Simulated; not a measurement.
Reaction (ligand exchange at the Si–C bond): `[SiH3]C[O][ZnH]` + `N[SiH](Cl)Cl` → `[SiH3]N[SiH](Cl)Cl` + `C[O][ZnH]`

Program: an electronic-structure code. Geometries: PBE0-D4/def2-TZVP. ΔE: electronic, gas phase. CBS: MP2 limit from def2 TZ/QZ plus the TZ coupled-cluster correction, frozen cores. Scalar relativity is left out up to krypton. One conformer a species, not always the lowest.

`[SiH3]C[O][ZnH]`:

```xyz
10

Si    0.328    0.923   -0.838
C    -1.012   -0.328   -0.396
O    -0.448   -1.356    0.379
Zn    0.657   -1.181    1.770
H     1.357    0.306   -1.716
H    -0.158    2.187   -1.461
H     0.996    1.250    0.465
H    -1.841    0.175    0.124
H    -1.446   -0.762   -1.306
H     1.566   -1.214    2.981
```

`N[SiH](Cl)Cl`:

Cartesian coordinates in Å:
```
N 0.675 -0.798 -0.380
Si -0.326 0.502 0.029
Cl -2.252 -0.073 -0.322
Cl -0.225 1.096 1.994
H 0.430 -1.738 -0.112
H 1.674 -0.671 -0.431
H 0.024 1.683 -0.779
```

`[SiH3]N[SiH](Cl)Cl`:

Cartesian coordinates in Å:
```
Si 1.404 -0.793 -0.181
N 0.024 0.179 -0.584
Si -1.240 0.671 0.435
Cl -1.699 2.633 0.088
Cl -2.964 -0.391 0.118
H 1.368 -2.106 -0.877
H 1.364 -1.004 1.286
H 2.662 -0.102 -0.564
H -0.080 0.424 -1.560
H -0.839 0.488 1.839
```

`C[O][ZnH]`:

```xyz
7

C    -0.320   -0.100   -0.994
O     0.599    0.399   -0.070
Zn    0.649    0.238    1.692
H    -0.022    0.217   -2.001
H    -1.340    0.272   -0.824
H    -0.364   -1.198   -0.999
H     0.799    0.172    3.196
```

```
             species  MP2/def2-TZVPP energy (Eh)
   `[SiH3]C[O][ZnH]`                 -2184.05048
      `N[SiH](Cl)Cl`                 -1265.04957
`[SiH3]N[SiH](Cl)Cl`                 -1555.30186
         `C[O][ZnH]`                 -1893.82606
```

**Question.** Work out ΔE.

**Answer.** ΔE = (-1555.30186) + (-1893.82606) − (-2184.05048) − (-1265.04957) = -0.02787 Eh = -73.2 kJ/mol. CCSD(T)/CBS gives -67.6 kJ/mol.

Largest T1 diagnostic among the species: 0.017.

From PBE to PBE0 (25 % exact exchange), in def2-TZVPP and without D4, ΔE moves by −6.0 kJ/mol. In def2-TZVPP, CCSD(T) changes the Hartree–Fock value by +15.4 kJ/mol (the triples alone add +2.7 kJ/mol) and MP2 changes it by +11.4 kJ/mol.

Wall times of runs on species here (7 to 10 atoms): PBE0-D4/def2-TZVPP single point (4 runs), 2 to 4.6 s each on 2 to 4 threads; PBE0-D4/def2-TZVP relaxation (4 runs), 15 to 45 s each on 2 to 4 threads; PBE0-D4/def2-TZVP vibrational analysis (3 runs), 59 s to 2.9 min each on 2 to 4 threads; CCSD(T)/def2-TZVPP single point (2 runs), 4.2 s to 3 min each on 2 to 4 threads, plus one NVIDIA H100 GPU for one of the runs. They ran on AMD EPYC 7R13 or Arm Neoverse V1. The hosts and some GPUs were shared, so the times are rough. The program was a development build.
